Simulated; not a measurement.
Geometry optimisation, DFT PBE-D3(BJ), scalar-relativistic, plane waves, PAW.

The input (input.yaml):

```yaml
crystal:
  lattice:
    - [0.0, 5.43, 5.43]
    - [5.43, 0.0, 5.43]
    - [5.43, 5.43, 0.0]
  atoms:
    - { symbol: Si, position: [0.0, 0.0, 0.0] }
    - { symbol: Si, position: [0.125, 0.125, 0.125] }
    - { symbol: Si, position: [0.0, 0.0, 0.5] }
    - { symbol: Si, position: [0.125, 0.125, 0.625] }
    - { symbol: Si, position: [0.0, 0.5, 0.0] }
    - { symbol: Si, position: [0.125, 0.625, 0.125] }
    - { symbol: Si, position: [0.0, 0.5, 0.5] }
    - { symbol: Si, position: [0.125, 0.625, 0.625] }
    - { symbol: Si, position: [0.5, 0.0, 0.0] }
    - { symbol: Si, position: [0.625, 0.125, 0.125] }
    - { symbol: Si, position: [0.5, 0.0, 0.5] }
    - { symbol: Si, position: [0.625, 0.125, 0.625] }
    - { symbol: Si, position: [0.5, 0.5, 0.0] }
    - { symbol: Si, position: [0.625, 0.625, 0.125] }
    - { symbol: Si, position: [0.5, 0.5, 0.5] }
    - { symbol: Si, position: [0.625, 0.625, 0.625] }
    - { symbol: F, position: [0.38065048, 0.37454375, 0.36233797] }
total_charge: -1
basis:
  ecutwfc: 420.0
kpoints:
  mp_grid: { grid: [2, 2, 2] }
hamiltonian:
  xc: pbe
  dispersion: d3bj
  pseudopotentials: { kind: paw, paw: { folder: soft_1 } }
scf:
  occupations: { method: gaussian, width: 0.02 }
  lower_state_search: "off"
relax:
  f_tol: 0.03
  max_steps: 60
  adjacent_minimum: "off"
```

Command:

```bash
$ dft run input.yaml --threads 1 --pin off --max-ram 3072MiB --backend cpu --events-out ev --progress --plain --runs-dir out
```

Where does it end, and by what steps?

It converged. Limits of this set-up: charged cell in a uniform background, uncorrected. After 3 steps the energy has fallen by 0.031 eV; F17 moved furthest, 0.08 Å.

| step | energy less start (eV) | largest force component (eV/Å) | accepted |
| --- | --- | --- | --- |
| 0 | 0.0000 | 0.262 | yes |
| 1 | -0.0271 | 0.080 | yes |
| 2 | -0.0296 | 0.039 | yes |
| 3 | -0.0310 | 0.003 | yes |

```xyz
17
Lattice="0.0000 5.4300 5.4300 5.4300 0.0000 5.4300 5.4300 5.4300 0.0000" Properties=species:S:1:pos:R:3
Si -0.017 -0.015 -0.010
Si 1.353 1.355 1.359
Si 2.722 2.724 -0.010
Si 4.068 4.070 1.349
Si 2.722 -0.014 2.729
Si 4.069 1.345 4.074
Si 5.430 2.708 2.712
Si 6.793 4.070 4.074
Si -0.017 2.724 2.729
Si 1.343 4.071 4.074
Si 2.707 5.432 2.713
Si 4.068 6.795 4.075
Si 2.709 2.711 5.434
Si 4.069 4.071 6.800
Si 5.430 5.432 5.436
Si 6.785 6.787 6.788
F 4.067 4.069 4.075
```

Whether the end is a true minimum wasn't checked by a vibrational analysis.

The run took 36 s on 1 thread of Arm Neoverse V1 (shared host), peak memory 0.53 GiB.
